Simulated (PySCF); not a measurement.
B(OH)2(SeH) (BH₃O₂Se), SMILES OB(O)[SeH]. Heavy atoms are numbered as in [B:1]([OH:2])([OH:4])[SeH:6]. Hydrogens are named by the atom that carries them.

Geometry optimised at PBE-D3(BJ)/def2-SVP. Other conformers were not sampled.

Calculation: ωB97X/def2-TZVP in PySCF.

ESP charges are fitted to the potential on shells at 1.4 to 2.0 van der Waals radii. Atomic charges (e), one atom of each kind:

| atom | Löwdin | meta-Löwdin | IAO | ESP fit | Mulliken |
|---|---|---|---|---|---|
| B1 | ___ | 0.37 | 0.40 | 0.45 | 0.24 |
| O2 (OH) | ___ | -0.53 | -0.57 | -0.66 | -0.44 |
| H on O2 | ___ | 0.36 | 0.38 | 0.49 | 0.35 |
| Se6 (SeH) | 0.35 | -0.10 | -0.09 | -0.32 | -0.18 |
| H on Se6 | 0.08 | 0.08 | 0.07 | 0.20 | 0.13 |

Q: Some entries are withheld; supply them. (Estimate from the structure and the level; the computed values follow.)

A: 
- B1, Löwdin: -1.19
- O2 (OH), Löwdin: 0.16
- H on O2, Löwdin: 0.22

Computed Mayer and Wiberg (Löwdin basis) orders of the bonds:
| bond | Mayer | Wiberg |
|---|---|---|
| B1–O2 | 1.29 | 1.99 |
| B1–O4 | 1.32 | 2.01 |
| B1–Se6 | 1.24 | 1.76 |
